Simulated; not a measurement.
Reactions of C2H4B2 (`BB1C=C1`).

Gas-phase electronic energies from the program, PBE0-D4/def2-TZVP geometries. CBS: MP2 limit from def2 TZ/QZ plus the TZ coupled-cluster correction, frozen cores. This one scheme is used for every species. DFT in def2-TZVPP. For Br, Ge outer-core shells are correlated without core-valence functions, which leaves a few kJ/mol of doubt a bond. Scalar relativity is left out up to krypton. Each species was taken in one conformer, which may not be the lowest. Close contacts that the SMILES don't draw, and that count in the energies: Cl···B 2.08 Å in `BC(C)(F)Cl`; S···B 2.08 Å in `B[SiH2]SC#N`.

```tsv
reaction	CCSD(T)/CBS(def2) (kJ/mol)
`BB1C=C1` + `N[SiH](F)F` → `BN[SiH](F)F` + `B1C=C1`	-126
`BB1C=C1` + `CC(N)F` → `BNC(C)F` + `B1C=C1`	?
`BB1C=C1` + `CC(F)(F)Cl` → `BC(C)(F)Cl` + `FB1C=C1`	-149
`BB1C=C1` + `C[SiH2][SiH2]S` → `BS[SiH2][SiH2]C` + `B1C=C1`	?
`BB1C=C1` + `CS[SiH2]O` → `BO[SiH2]SC` + `B1C=C1`	-126
`BB1C=C1` + `O[SiH2][GeH3]` → `BO[SiH2][GeH3]` + `B1C=C1`	-133
`BB1C=C1` + `C=CCO` → `OCB1C=C1` + `BC=C`	?
`BB1C=C1` + `[AlH2][Br]` → `BrB1C=C1` + `[BH2][AlH2]`	144
`BB1C=C1` + `FCC(F)Br` → `FB1C=C1` + `BCC(F)Br`	-194
`BB1C=C1` + `C[SiH2]SC#N` → `CB1C=C1` + `B[SiH2]SC#N`	29
```

Question: Fill in the missing values. (Best estimate.)

Answer: Computed: `BB1C=C1` + `CC(N)F` → `BNC(C)F` + `B1C=C1`: -131.6 kJ/mol; `BB1C=C1` + `C[SiH2][SiH2]S` → `BS[SiH2][SiH2]C` + `B1C=C1`: -87.0 kJ/mol; `BB1C=C1` + `C=CCO` → `OCB1C=C1` + `BC=C`: -31.4 kJ/mol.

Largest T1 diagnostic: 0.015, for `B[SiH2]SC#N`.

Wall times of runs on species here (4 to 14 atoms): PBE0-D4/def2-TZVPP single point (26 runs), 0.65 to 8 s each on 2 to 4 threads; CCSD(T)/def2-TZVPP single point (26 runs), 2.5 s to 5.4 min each on 2 to 4 threads, plus one NVIDIA H100 GPU for one of the runs. They ran on various AMD EPYC, Arm Neoverse and Intel Xeon processors (where recorded). Some hosts and some GPUs were shared, so the times are rough. The program was a development build.
